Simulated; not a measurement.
C₁₂H₁₀N₂Ti⁻, that is TiCp2(CN)2 with one electron more. Charge -1, multiplicity 2. Geometry PBE-D4/def2-SVP, that of the neutral singlet; atoms count from 1.

```xyz
25

Ti    0.294   -0.072   -0.054
C    -1.184    0.200    1.764
C     0.121    0.464    2.258
C     0.884   -0.740    2.157
C     0.045   -1.751    1.612
C    -1.229   -1.167    1.343
H    -2.011    0.917    1.715
H     0.497    1.428    2.619
H     1.942   -0.852    2.419
H     0.332   -2.789    1.415
H    -2.095   -1.687    0.916
C    -1.661    0.463   -1.255
C    -0.836   -0.282   -2.139
C     0.353    0.473   -2.375
C     0.255    1.692   -1.650
C    -0.979    1.681   -0.935
H    -2.648    0.161   -0.886
H    -1.050   -1.279   -2.542
H     1.208    0.148   -2.979
H     1.006    2.489   -1.628
H    -1.348    2.479   -0.280
C     2.079    0.990    0.231
N     3.093    1.567    0.410
C     1.203   -1.791   -0.835
N     1.728   -2.742   -1.299
```

Single mean-field runs in def2-TZVP are fitted with def2-universal-jkfit.

(1) Estimate the Mulliken populations from the PBE0/def2-TZVP orbitals of the program.

(2) Where does the spin sit?

(3) And the Mayer bond orders between heavy atoms (over 0.3)?

## Answers

(1) 
```csv
atom,charge (e),spin (α − β),d electrons
Ti1,0.20,1.03,2.77
C2,-0.18,-0.02,–
C3,-0.14,0.02,–
C4,-0.14,0.01,–
C5,-0.18,-0.02,–
C6,-0.17,-0.01,–
H7,0.10,0.00,–
H8,0.13,0.00,–
H9,0.14,0.00,–
H10,0.14,0.00,–
H11,0.11,0.00,–
C12,-0.18,-0.02,–
C13,-0.14,0.01,–
C14,-0.14,0.02,–
C15,-0.17,-0.02,–
C16,-0.17,-0.01,–
H17,0.10,0.00,–
H18,0.13,0.00,–
H19,0.14,0.00,–
H20,0.14,0.00,–
H21,0.11,0.00,–
C22,-0.25,-0.11,–
N23,-0.17,0.10,–
C24,-0.25,-0.11,–
N25,-0.17,0.10,–
```
Mulliken values depend strongly on the basis.

(2) Summed by element: Ti 1.03, C -0.24, H 0.00, N 0.21, of 1 unpaired in all. Largest on single atoms: Ti1 1.03, C22 -0.11, C24 -0.11.

(3) Ti1–C22 0.91 (2.10 Å); Ti1–C24 0.91 (2.10 Å); C2–C3 1.32 (1.42 Å); C2–C6 1.25 (1.43 Å); C3–C4 1.29 (1.43 Å); C4–C5 1.36 (1.42 Å); C5–C6 1.34 (1.43 Å); C12–C13 1.32 (1.42 Å); C12–C16 1.25 (1.43 Å); C13–C14 1.30 (1.43 Å); C14–C15 1.35 (1.42 Å); C15–C16 1.34 (1.43 Å); C22–N23 2.93 (1.18 Å); C24–N25 2.93 (1.18 Å).
